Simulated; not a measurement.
Input (B2PLYP/def2-TZVPD):

Input:
```yaml
crystal:
  periodic: [false, false, false]
  atoms:
    - {symbol: Hg, position_ang: [0.00000000, 0.00000000, 0.00000000]}
    - {symbol: Cl, position_ang: [0.00000000, 0.00000000, 2.27953453]}
    - {symbol: Cl, position_ang: [-0.00000000, -0.00000000, -2.27953453]}
basis:
  gaussian:
    orbitals: def2-TZVPD
hamiltonian:
  xc: {name: B2PLYP}
total_charge: 1
magnetization: {spin_polarized: true, initial_magnetization: 1}
correlation: {electrons: outside_noble_gas}
```

Output:

```
Functional definition: B2PLYP
integrals: 0.15 GiB planned
917 factors; integrals over basis functions are off by at most 8.0e-4 eV
mean field: 0.91 GiB planned
mean field evaluation 1: about -29190.3571 eV, gradient 2.6e1 eV
mean field evaluation 2: about -29190.5662 eV, gradient 2.6e1 eV
mean field evaluation 4: about -29193.9496 eV, gradient 2.0e0 eV
mean field evaluation 8: about -29193.9852 eV, gradient 2.1e-1 eV
mean field evaluation 16: about -29193.9858 eV, gradient 1.4e-4 eV
mean field evaluation 32: about -29194.0088 eV, gradient 3.0e-5 eV
mean field evaluation 64: about -29193.7599 eV, gradient 1.1e0 eV
mean field -29194.00878445 eV, -1072.8600344186 hartree, gradient 2.0e-6 eV, S^2 0.759772; 8 other end points of the search recorded, 0 dependent functions left out
14 core orbitals not correlated
reference -29194.00894930 eV, -1072.8600404767 hartree; 13, 12 occupied and 111, 112 virtual orbitals, 917 factors
second order -22.45115078 eV of doubles, -0.00000000 eV of singles
Total energy: -29200.07076001 eV, -1073.0828079115 hartree
```

The spin state was set by rule; other spins were not relaxed.
